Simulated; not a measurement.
Results of a calculation; reference values are marked as such.
Pu4+, 90 electrons, occupied as [Hg] 5f4 6p5.75 6d0.25 (fractional occupations, a model configuration).

Level of theory: scalar-relativistic Kohn-Sham, PBEsol, spin-polarised, spherical densities, finite nucleus; open shells are filled with parallel spins first (spin-orbit coupling, left out, can overturn this in heavy ions); Fermi nuclear charge, rms radius 5.8948 fm (a radial shooting solver on a logarithmic mesh with Libxc functionals).

Energy parts (eV):
part                       energy
total                  -803801.21
kinetic                 952470.82
electron-nucleus      -2037655.13
Hartree                 294501.98
exchange-correlation    -13118.87

Orbitals (lengths in bohr, moments of r in powers of bohr; r(90%) holds 90 % of the orbital's charge):
orbital  occ.  eigenvalue (eV)       <r^4>  r(90%)
1s up       1        -122180.2   1.749e-07  0.0246
1s down     1        -122180.2   1.749e-07  0.0246
2s up       1        -23072.36  0.00002369  0.0868
2s down     1        -23072.34  0.00002369  0.0868
2p up       3        -19047.61  0.00002200  0.0851
2p down     3        -19047.58  0.00002200  0.0851
3s up       1        -5899.229   0.0008342   0.210
3s down     1        -5898.764   0.0008341   0.210
3p up       3        -4787.221    0.001010   0.221
3p down     3        -4786.736    0.001010   0.221
3d up       5        -3850.021   0.0007816   0.208
3d down     5        -3849.636   0.0007814   0.208
4s up       1        -1554.050     0.01667   0.442
4s down     1        -1553.723     0.01667   0.442
4p up       3        -1190.821     0.02337   0.482
4p down     3        -1190.536     0.02336   0.482
4d up       5        -835.0931     0.02917   0.512
4d down     5        -834.7782     0.02914   0.512
4f up       7        -462.0996     0.03242   0.526
4f down     7        -461.6278     0.03232   0.526
5s up       1        -382.3845      0.2918   0.901
5s down     1        -380.8358      0.2897   0.900
5p up       3        -268.6731      0.4819    1.02
5p down     3        -266.6725      0.4777    1.02
5d up       5        -151.3976      0.9565    1.22
5d down     5        -148.9485      0.9492    1.22
5f up       4         -44.8525       5.648    1.90
5f down     0         -42.2133       6.065    1.93
6s up       1         -91.2411       6.222    1.94
6s down     1         -88.6427       6.376    1.95
6p up       3         -62.2513       13.20    2.35
6p down  2.75         -60.1289       13.78    2.37
6d up    0.25         -34.4327       46.40    3.23
6d down     0         -33.0755       49.98    3.29

The highest occupied level is 6d up at -34.433 eV. The configuration is held as typed, so some empty levels lie below it. The spin density at the nucleus is -18.96 e/bohr^3 (1s -0.44, 2s -1.70, 3s -10.62, 4s 9.78, 5s -44.89, 6s 28.90).

Run on one thread of a shared host, so times are rough (Arm Neoverse N1): 0.45 s of CPU time, 0.45 s wall, 15 iterations on 2228 mesh points.
